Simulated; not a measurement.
The structure below was handed to an optimiser as a first guess. C2H9NSi (intended: SMILES CN(C)[SiH3]), positions of C1 and Si4 exchanged.

```xyz
13

C      1.4776    -0.5586    -0.0674
N     -0.0891     0.2049    -0.5422
C     -1.1756    -0.7679    -0.3743
Si    -0.3318     1.3827     0.2996
H     -1.2831     1.8736     0.0011
H     -0.3917     1.1102     1.3777
H      0.4790     2.1296     0.1561
H     -2.1420    -0.3155    -0.6849
H     -1.0040    -1.6503    -1.0284
H     -1.2617    -1.1072     0.6829
H      1.4209    -0.9779     1.3414
H      1.7307    -1.7325    -0.9163
H      2.5708     0.4088    -0.2454
```
Charge 0, spin multiplicity 1.

### Question
Where does a relaxation with PBE0/def2-TZVP, restricted as run take it?

### Answer
After 11 energy evaluations the energy has fallen by 1343.0 kJ/mol and it is the intended molecule with like atoms exchanged. Against the start: Newly counted as bonds: C1–N2 (1.81 → 1.44 Å), C1–H11 (1.47 → 1.10 Å), C1–H12 (1.47 → 1.10 Å), C1–H13 (1.47 → 1.09 Å). The end point (Cs): minimum.

Final geometry:
```xyz
13

C      1.3282    -0.6329    -0.0625
N      0.0285    -0.0239    -0.2063
C     -1.0451    -0.9768    -0.3480
Si    -0.2712     1.5702     0.3601
H     -1.5100     2.0650    -0.2970
H     -0.4729     1.6997     1.8382
H      0.9007     2.4119     0.0009
H     -1.9943    -0.4620    -0.5137
H     -0.8661    -1.6301    -1.2113
H     -1.1610    -1.6226     0.5358
H      1.4115    -1.2501     0.8452
H      1.5449    -1.2806    -0.9214
H      2.1067     0.1322    -0.0202
```

Bonds are judged by distance (1.2 times the sum of covalent radii, 1.32 for bridging hydrogen, 1.5 where pieces are held stiffly; atoms across a flat four-ring of two O, N, S or halogen bridges, and doubly bridged s-block atoms, are not joined).
